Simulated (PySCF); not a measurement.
Job file and geometry (Å, from GFN2-xTB) of an NMR shielding run on SMILES F[B]([GeH3])C1CC1, C$_{3}$H$_{8}$BFGe, GIAO PBE0/pcSseg-1 NMR shielding, non-relativistic, gas phase in PySCF; density fitting, a coarse starting grid and PySCF grid level 2 are the driver's defaults:

```
$ OMP_NUM_THREADS=1 python probes_run.py task.json out

{"job": {"kind": "nmr", "xc": "PBE0", "basis": "pcSseg-1"}, "charge": 0, "multiplicity": 1}
F      0.435671    -0.175419    -1.540436
B      0.644617    -0.027081    -0.239676
Ge     2.561630     0.166276     0.388017
C     -0.583132    -0.003514     0.694136
C     -1.805229    -0.852595     0.366398
C     -1.891721     0.615558     0.217727
H      3.604465    -0.462325    -0.476731
H      3.033318     1.580386     0.512847
H      2.830485    -0.386269     1.751280
H     -0.391728     0.113702     1.756916
H     -2.311615    -1.325540     1.193900
H     -1.760502    -1.456245    -0.527314
H     -1.907575     1.029945    -0.779021
H     -2.459362     1.182648     0.939815
```

**Question.** Write the output of this run.

**Answer.** 
```
coarse grid: 53216 points
cycle   1  E = -2319.9865363977  dE =  4.357e-03  |g| = 9.368e-01  |ddm| = 3.365e+00
cycle   2  E = -2319.9380220769  dE =  4.851e-02  |g| = 1.044e+00  |ddm| = 1.053e+00
cycle   3  E = -2320.0582936365  dE = -1.203e-01  |g| = 1.539e-01  |ddm| = 7.258e-01
cycle   4  E = -2320.0615576554  dE = -3.264e-03  |g| = 5.595e-02  |ddm| = 1.289e-01
cycle   5  E = -2320.0619457408  dE = -3.881e-04  |g| = 6.802e-03  |ddm| = 3.979e-02
cycle   6  E = -2320.0619554874  dE = -9.747e-06  |g| = 1.979e-03  |ddm| = 7.914e-03
final grid: 112456 points
cycle   7  E = -2320.0618736486  dE =  4.515e-07  |g| = 2.424e-03  |ddm| = 3.614e-03
cycle   8  E = -2320.0618727897  dE =  8.589e-07  |g| = 3.066e-03  |ddm| = 4.134e-03
cycle   9  E = -2320.0618749953  dE = -2.206e-06  |g| = 1.910e-04  |ddm| = 2.363e-03
cycle  10  E = -2320.0618750003  dE = -4.988e-09  |g| = 1.768e-05  |ddm| = 1.224e-04
cycle  11  E = -2320.0618750004  dE = -4.638e-11  |g| = 3.864e-06  |ddm| = 1.491e-05
converged SCF energy = -2320.0618750004

GIAO shielding tensors (ppm)
atom      isotropic    diamagn.    paramagn.     s11        s22        s33       span
  0 F      160.708     471.252    -310.543    -69.992     46.412    505.704    575.696
  1 B       29.515     187.353    -157.838    -63.428     66.744     85.228    148.656
  2 Ge    1725.028    2756.472   -1031.443   1654.267   1752.440   1768.378    114.111
  3 C      172.517     255.448     -82.930    128.835    171.677    217.040     88.205
  4 C      174.523     251.914     -77.392    151.619    173.941    198.007     46.389
  5 C      174.513     251.723     -77.209    151.456    173.860    198.225     46.769
  6 H       28.918      29.138      -0.220     22.203     23.219     41.332     19.128
  7 H       28.627      29.148      -0.521     22.379     23.175     40.328     17.949
  8 H       28.656      29.523      -0.867     22.060     23.914     39.995     17.936
  9 H       30.858      33.073      -2.215     24.062     29.885     38.626     14.564
 10 H       30.768      30.119       0.649     25.001     26.469     40.835     15.835
 11 H       30.669      31.082      -0.413     25.060     28.229     38.720     13.661
 12 H       30.686      31.107      -0.421     25.098     28.234     38.725     13.626
 13 H       30.791      30.138       0.653     25.034     26.489     40.851     15.817
```

Relativistic effects, spin–orbit coupling among them, are left out; they matter for Ge and for the light atoms bonded to it.

Size and cost of the density-fitted run: 166 basis functions, 40 s wall time on 1 thread of an Arm Neoverse N1, shared host; peak memory 0.82 GiB.
